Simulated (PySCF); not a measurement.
Stepwise substitution at one centre (Ga N(CH3)2-I). Gas-phase values, no solvent. One relaxed conformer stands for each flexible species; it need not be the lowest. Strings in code marks are SMILES.

The S1 excitation (TDA) from two functionals at the same geometries (PBE0-D3(BJ)/def2-SVP), both in PySCF: PBE-D3(BJ)/def2-TZVP and ωB97X-D3(BJ)/def2-TZVP. Excitations are Tamm–Dancoff values on a coarser integration grid. The basis has no diffuse functions, so Rydberg states are missing or too high.

```
species                                                                     PBE-D3(BJ)/def2-TZVP (eV)
--------------------------------------------------------------------------  -------------------------
0 of 3 N(CH3)2 replaced by I                                                                     4.10
2 of 3 N(CH3)2 replaced by I (`C[N]([Ga]([I])[I])C` (C–N–Ga–I torsion 0°))                       3.27
3 of 3 N(CH3)2 replaced by I (`[I][Ga]([I])[I]`)                                                 3.48
```

**Question.** What does ωB97X-D3(BJ)/def2-TZVP give for each?

**Answer.** 
- 0 of 3 N(CH3)2 replaced by I: 5.53
- 2 of 3 N(CH3)2 replaced by I (`C[N]([Ga]([I])[I])C` (C–N–Ga–I torsion 0°)): 4.88
- 3 of 3 N(CH3)2 replaced by I (`[I][Ga]([I])[I]`): 4.72
Over these rows, drawn at random from the members with no instability flagged (it was tested for open shells, ions and some series alone), PBE minus ωB97X-D3(BJ): mean -1.43 eV, from -1.61 eV to -1.25 eV.
